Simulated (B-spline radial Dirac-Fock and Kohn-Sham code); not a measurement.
**Core and valence levels of Bk⁵⁵⁺**

System: the Bk⁵⁵⁺ ion, [Kr] 4d6; nuclear rms radius 5.8153 fm (A = 247).

Calculated with a radial B-spline solver, using Dirac-Fock energy differences between relaxed states, corrected for Breit and QED terms. Correlation and solid-state effects are left out. Energies are counted from the vacuum level.

All terms are in eV, carry their sign (relaxation lowers the binding energy) and add up to the binding energy; ⟨r⟩ is the mean radius of the orbital in the initial state.

```tsv
subshell	−ε (Koopmans)	relaxation	Gaunt	retardation	QED	binding energy	⟨r⟩ (bohr)
K	135505.2	-73.64	-643.92	63.08	-309.95	134540.8	0.013
L1	28409.7	-30.78	-82.53	6.74	-53.20	28249.9	0.052
L2	27523.3	-36.73	-136.47	12.45	-5.64	27356.9	0.042
L3	22518.8	-29.89	-84.72	20.58	-7.31	22417.4	0.053
M1	9486.8	-8.62	-18.25	1.61	-12.78	9448.7	0.134
M2	9090.3	-9.82	-29.17	2.24	-1.77	9051.8	0.126
M3	7881.1	-7.70	-18.04	4.52	-2.11	7857.8	0.144
M4	7276.1	-10.21	-13.22	1.27	0.80	7254.8	0.124
M5	7039.2	-9.36	-9.59	1.40	0.23	7021.9	0.129
N1	4322.0	-1.43	-5.96	0.63	-4.09	4311.2	0.274
N2	4135.9	-1.60	-9.19	0.79	-0.54	4125.4	0.269
N3	3744.0	-1.23	-5.69	1.56	-0.69	3737.9	0.297
N4,5	3427.1	-1.35	-3.32	0.56	0.13	3423.1	0.292
```

For the deepest level, K (1s), the Breit terms make up -0.432 % of the binding energy, QED -0.230 % and orbital relaxation -0.055 %.

Spin-orbit splittings: 2p 4939.5 eV, 3p 1194.0 eV, 3d 232.9 eV, 4p 387.4 eV.

Going to the tabulated ground configuration of the next ion removes an electron from N4,5 (4d), computed at 3423.1 eV. NIST lists 3393 ± 5 eV as the ionisation energy of this species (theoretical), -30.09 eV from the computed value. Where a p, d or f shell is open in either ion the computed value averages over both j values and all terms, while the table refers to the lowest levels; that difference holds spin-orbit splitting (largest in heavy or highly charged ions), term energies where several electrons share open shells, and correlation, and it can reach 10 % or more.
